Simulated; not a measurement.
Charge is removed step by step from the 7s level of Lv, starting from [Rn] 5f14 6d10 7s2 7p4. All-electron calculation, scalar-relativistic Kohn-Sham, PBE, spin-unpolarised, spherical densities, finite nucleus; Fermi nuclear charge, rms radius 6.12 fm (estimated from 0.836 A^(1/3) + 0.57 fm). Program: a radial shooting solver on a logarithmic mesh with Libxc functionals.

| removed (e) | E - E(0) (eV) | eigenvalue (eV) | E minus straight line (eV) |
|---|---|---|---|
| 0 | 0.000 | -21.480 | 0.000 |
| 0.125 | 2.751 | -22.564 | -0.496 |
| 0.25 | 5.639 | -23.671 | -0.856 |
| 0.375 | 8.666 | -24.799 | -1.076 |
| 0.5 | 11.835 | -25.946 | -1.154 |
| 0.625 | 15.149 | -27.111 | -1.087 |
| 0.75 | 18.610 | -28.292 | -0.874 |
| 0.875 | 22.219 | -29.490 | -0.512 |
| 1 | 25.978 | -30.701 | 0.000 |

Removing the whole electron costs 25.978 eV by Delta-SCF, against 21.480 eV from minus the eigenvalue at the starting occupation. Slater's transition state (half an electron removed) gives 25.946 eV. Integrating minus the eigenvalue over the occupation (Janak's theorem) gives 25.994 eV. In this scalar-relativistic scheme the density is built from large components alone, so the theorem holds only approximately. The mean slope of the eigenvalue, de/dn, is 9.22 eV per electron.

Time and hardware: 9 timed runs behind this took 0.25 to 0.26 s of wall time each (median 0.25 s), on one thread (processor not recorded).
